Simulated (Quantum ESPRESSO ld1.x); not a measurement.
Results of a calculation; reference values are marked as such.
Species: Np41+. Configuration: [Kr] 4d10 4f6 (the NIST ground configuration). Level of theory: Dirac Kohn-Sham, LDA (Slater exchange, Perdew-Zunger correlation), spin-unpolarised, spherical densities, point nucleus; open shells are shared between the two j in proportion to 2j + 1 (ld1.x of Quantum ESPRESSO 7.5).

X-ray form factor f0, the Fourier transform of the density (f0(0) = 52):

sin(theta)/lambda (1/angstrom)  f0 (electrons)
0.05                                    51.941
0.1                                     51.765
0.15                                    51.472
0.2                                     51.068
0.25                                    50.554
0.3                                     49.937
0.4                                     48.417
0.5                                     46.566
0.6                                     44.449
0.8                                     39.713
1                                       34.775
1.25                                    29.027
1.5                                     24.260
2                                       18.034

Run time: the run behind this needed 0.93 s of wall time on one thread (processor not recorded).
